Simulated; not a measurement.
Consider the redistribution: `[OH][AlH][SiH2][SeH]` + `FCN[SiH3]` → `[OH][AlH][CH2]N[SiH3]` + `F[SiH2][SeH]`.

Isolated molecules relaxed with PBE0-D4/def2-TZVP; ΔE leaves out vibrations. CCSD(T)/CBS adds triple-zeta CCSD(T) − MP2 to the extrapolated MP2 energy (def2 sets, frozen cores). Functionals use def2-TZVPP. B3LYP here is the variant with VWN-RPA as its local correlation; programs differ in this. For Se outer-core shells are correlated without core-valence functions, which leaves a few kJ/mol of doubt a bond. Scalar relativity is left out up to krypton. Each species was taken in one conformer, which may not be the lowest.

```tsv
level	ΔE (kJ/mol)	difference from CCSD(T)/CBS
PBE0-D4	-143.7	19.6
ωB97X-V	-150.6	12.7
B2PLYP	-157.0	6.3
B3LYP	-148.3	15.0
MP2/def2-TZVPP	-171.0	-7.7
CCSD/def2-TZVPP	-157.1	6.2
HF/def2-QZVPP	-154.7	8.6
MP2/def2-QZVPP	-176.3	-13.0
SCS-MP2/def2-QZVPP	-171.3	-8.0
CCSD/CBS(def2)	-163.7	-0.4
CCSD(T)/CBS	-163.3	0
```

Largest T1 diagnostic among the species: 0.012.

From PBE to PBE0 (25 % exact exchange), in def2-TZVPP and without D4, ΔE moves by −6.2 kJ/mol. The D4 term adds −3.4 kJ/mol with B3LYP and −1.8 kJ/mol with PBE0; it sums over pairs of atoms, weighted by their polarisabilities, and B3LYP, whose exchange is more repulsive, gets the larger term. In def2-TZVPP, CCSD(T) changes the Hartree–Fock value by −6.1 kJ/mol (the triples alone add +0.5 kJ/mol) and MP2 changes it by −20.5 kJ/mol.

CCSD(T)/CBS has its own doubt, a few kJ/mol and more with outer-core shells, so smaller differences from it don't rank the levels.

Wall times of runs on species here (6 to 13 atoms): PBE0-D4/def2-TZVPP single point (4 runs), 3.3 to 4.6 s each; MP2/def2-QZVPP single point (4 runs), 19 to 38 s each; PBE0-D4/def2-TZVP relaxation (4 runs), 25 s to 1.9 min each; PBE0-D4/def2-TZVP vibrational analysis (3 runs), 82 s to 2.4 min each. They ran on 2 to 4 threads of Arm Neoverse V1 or Arm Neoverse V2 (where recorded). Some hosts were shared, so the times are rough. The program was a development build.
